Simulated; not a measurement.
Reaction (ligand exchange at the Si–C bond): `BrC[SiH2]Br` + `[OH][AlH2]` → `[AlH2][O][SiH2]Br` + `CBr`

Program: an electronic-structure code. Geometries: PBE0-D4/def2-TZVP. ΔE: electronic, gas phase. CCSD(T)/CBS adds triple-zeta CCSD(T) − MP2 to the extrapolated MP2 energy (def2 sets, frozen cores). This one scheme is used for every species. For Br outer-core shells are correlated without core-valence functions, which leaves a few kJ/mol of doubt a bond. Scalar relativity is left out up to krypton. One conformer a species, not always the lowest.

`BrC[SiH2]Br`:

```xyz
8

Br   -1.572   -1.738    0.479
C     0.078   -0.719    0.655
Si   -0.039    0.670   -0.590
Br    1.818    1.890   -0.450
H     0.134   -0.367    1.683
H     0.903   -1.401    0.457
H    -1.191    1.542   -0.275
H    -0.131    0.122   -1.960
```

`[OH][AlH2]`:

```xyz
5

O    -0.350   -0.621    0.986
Al    0.169    0.056   -0.479
H    -0.611   -0.100    1.743
H     0.235    1.632   -0.635
H     0.558   -0.967   -1.614
```

`[AlH2][O][SiH2]Br`:

Cartesian coordinates in Å:
```
Al 1.324 -1.167 -0.663
O -0.023 -0.357 -0.038
Si -1.101 0.699 0.516
Br -0.239 2.752 0.457
H 2.401 -1.692 0.362
H 1.389 -1.374 -2.225
H -1.442 0.419 1.928
H -2.310 0.720 -0.337
```

`CBr`:

Z-matrix (Å, degrees):
```
C
Br 1 1.933
H 1 1.086 2 108.0
H 1 1.086 2 108.0 3 -120.0
H 1 1.086 2 108.0 3 120.0
```

| species | CCSD/CBS(def2) energy (Eh) |
| --- | --- |
| `BrC[SiH2]Br` | -5476.19484 |
| `[OH][AlH2]` | -319.02121 |
| `[AlH2][O][SiH2]Br` | -3182.10608 |
| `CBr` | -2613.15755 |

Task: Work out ΔE.

Result: ΔE = (-3182.10608) + (-2613.15755) − (-5476.19484) − (-319.02121) = -0.04758 Eh = -124.9 kJ/mol. CCSD(T)/CBS gives -120.6 kJ/mol.

Largest T1 diagnostic among the species: 0.012.

In def2-TZVPP, CCSD(T) changes the Hartree–Fock value by +29.2 kJ/mol (the triples alone add +4.3 kJ/mol) and MP2 changes it by +30.3 kJ/mol. From PBE to PBE0 (25 % exact exchange), in def2-TZVPP and without D4, ΔE moves by −7.6 kJ/mol.

Wall-clock times of runs on species here (5 to 8 atoms): PBE0-D4/def2-TZVPP single point (4 runs), 0.7 to 4 s each on 2 to 4 threads; PBE0-D4/def2-TZVP relaxation (4 runs), 2.9 to 26 s each on 2 to 4 threads; CCSD(T)/def2-TZVPP single point (4 runs), 2.9 s to 3.4 min each on 2 to 4 threads; PBE0-D4/def2-TZVP vibrational analysis (2 runs), 22 to 26 s each on 2 threads. They ran on Arm Neoverse V1 or Intel Xeon 6975P-C (where recorded). Some hosts were shared with other jobs. The program was a development build.
